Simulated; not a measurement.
Computed with an electronic-structure code on PBE0-D4/def2-TZVP structures; ΔE is electronic, products minus reactants. CBS: MP2 limit from def2 TZ/QZ plus the TZ coupled-cluster correction, frozen cores. DFT in def2-TZVPP. Scalar relativity is left out up to krypton. Each species was taken in one conformer, which may not be the lowest.

Consider the redistribution: `C[SiH2]CB(F)F` + `C[NH][ZnH]` → `C[SiH2][NH][ZnH]` + `CCB(F)F`.

```tsv
level	ΔE (kJ/mol)
PBE0-D4	-91.2
ωB97X-V	-94.8
ωB97M-V	-96.2
PBE0	-90.9
SCS-MP2/def2-QZVPP	-102.3
HF/CBS(def2)	-108.0
MP2/CBS(def2)	-102.5
CCSD/CBS(def2)	-101.5
```

Question: What does CCSD(T)/CBS give? (An estimate is asked.)

Answer: the program gave: -100.2 kJ/mol. The listed levels differ from it by 9.0, 5.4, 4.0, 9.3, -2.1, -7.8, -2.3, -1.3 kJ/mol.

Largest T1 diagnostic among the species: 0.015.

In def2-TZVPP, CCSD(T) changes the Hartree–Fock value by +8.2 kJ/mol (the triples alone add +1.3 kJ/mol) and MP2 changes it by +5.9 kJ/mol. From PBE to PBE0 (25 % exact exchange), in def2-TZVPP and without D4, ΔE moves by −6.0 kJ/mol.

CCSD(T)/CBS has its own doubt, a few kJ/mol, so smaller differences from it don't rank the levels.

Wall times of runs on species here: PBE0-D4/def2-TZVP vibrational analysis (3 runs), 59 s to 2.6 min each. They ran on 2 to 4 threads of various Arm Neoverse and Intel Xeon processors. Shared hosts; development build.
